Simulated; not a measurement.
Reactions of `[AlH2][NH][SiH2][GeH3]`.

Calculated with an electronic-structure code (gas phase, PBE0-D4/def2-TZVP geometries, no zero-point term in ΔE). CCSD(T)/CBS is the MP2 limit (def2-TZVPP, def2-QZVPP) plus CCSD(T) − MP2 in def2-TZVPP, frozen cores. This one scheme is used for every species. Elements past krypton have def2 core potentials. For Ge, I outer-core shells are correlated without core-valence functions, which leaves a few kJ/mol of doubt a bond. Scalar relativity is left out up to krypton. Each species was taken in one conformer, which may not be the lowest. Close contacts that the SMILES don't draw, and that count in the energies: Al···F 2.01 Å in `FC[SiH2][NH][AlH2]`; Cl···B 2.15 Å in `BC(F)Cl`; Cl···B 2.11 Å in `B[C](F)(Cl)[GeH3]`.

Q: Order these by ΔE at CCSD(T)/CBS, lowest first. (An estimate is asked.)
A. `[AlH2][NH][SiH2][GeH3]` + `CCO` → `CC[O][AlH2]` + `N[SiH2][GeH3]`
B. `[AlH2][NH][SiH2][GeH3]` + `BC(F)Cl` → `B[C](F)(Cl)[GeH3]` + `[AlH2][NH][SiH3]`
C. `[AlH2][NH][SiH2][GeH3]` + `NC#C[SiH3]` → `N[SiH2][GeH3]` + `[AlH2][NH]C#C[SiH3]`
D. `[AlH2][NH][SiH2][GeH3]` + H₂O → `O[SiH2][NH][AlH2]` + GeH₄
E. `[AlH2][NH][SiH2][GeH3]` + CH₃SH → `CS[SiH2][GeH3]` + `[NH2][AlH2]`
F. `[AlH2][NH][SiH2][GeH3]` + `OI` → `[GeH3][I]` + `O[SiH2][NH][AlH2]`
G. `[AlH2][NH][SiH2][GeH3]` + CH₄ → `C[SiH2][GeH3]` + `[NH2][AlH2]`
H. `[AlH2][NH][SiH2][GeH3]` + `B[SiH2]CF` → `B[SiH2][GeH3]` + `FC[SiH2][NH][AlH2]`

A: F (-321.7 kJ/mol), D (-89.7 kJ/mol), H (-44.0 kJ/mol), A (-28.2 kJ/mol), E (-8.5 kJ/mol), C (+0.4 kJ/mol), B (+34.8 kJ/mol), G (+57.6 kJ/mol).

Largest T1 diagnostic: 0.014, for `[AlH2][NH]C#C[SiH3]`.

Wall times of runs on species here (3 to 12 atoms): PBE0-D4/def2-TZVPP single point (22 runs), 0.2 to 4 s each; PBE0-D4/def2-TZVP relaxation (22 runs), 0.8 to 73 s each; MP2/def2-QZVPP single point (16 runs), 6.5 to 36 s each; PBE0-D4/def2-TZVP vibrational analysis (20 runs), 0.8 s to 3.3 min each. They ran on 2 to 4 threads of various AMD EPYC, Arm Neoverse and Intel Xeon processors (where recorded). Some hosts were shared, and the program was a development build.
